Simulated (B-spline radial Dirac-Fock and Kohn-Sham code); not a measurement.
# How the binding energies of Rn⁷⁶⁺ add up

System: Rn⁷⁶⁺, [He] 2s2 2p6; nuclear rms radius 5.6915 fm (A = 222).

Level of theory: relaxed Dirac-Fock hole states (ΔSCF) with Breit and QED corrections and a finite nucleus; a radial B-spline solver. Correlation energy is missing from these numbers. Energies are counted from the vacuum level.

All terms are in eV, carry their sign (relaxation lowers the binding energy) and add up to the binding energy; ⟨r⟩ is the mean radius of the orbital in the initial state.

```
  subshell  −ε (Koopmans)  relaxation    Gaunt  retardation  self-energy  vacuum polarisation  binding energy  ⟨r⟩ (bohr)
    K (1s)       106648.7      -26.35  -395.34        33.46      -262.76                59.62        106057.4       0.015
   L1 (2s)        25274.5       -2.97   -45.05         2.72       -42.92                 9.24         25195.5       0.062
L2 (2p1/2)        24664.0       -5.02   -78.82         6.90        -3.35                 0.95               ?       0.050
L3 (2p3/2)        21814.2       -3.13   -49.26        11.41        -4.60                -0.16         21768.5       0.059
```

Problem. Which binding energy belongs in the row of L2 (2p1/2)?

Solution. 24584.6 eV, the sum of the terms in that row (to rounding).

For the deepest level, K (1s), the Breit terms make up -0.341 % of the binding energy, QED -0.192 % and orbital relaxation -0.025 %.

Spin-orbit splittings: 2p 2816.1 eV.

Going to the tabulated ground configuration of the next ion removes an electron from L3 (2p3/2), computed at 21768.5 eV. NIST lists 21770 ± 110 eV as the ionisation energy of this species (theoretical), +1.51 eV from the computed value, within the stated uncertainty.
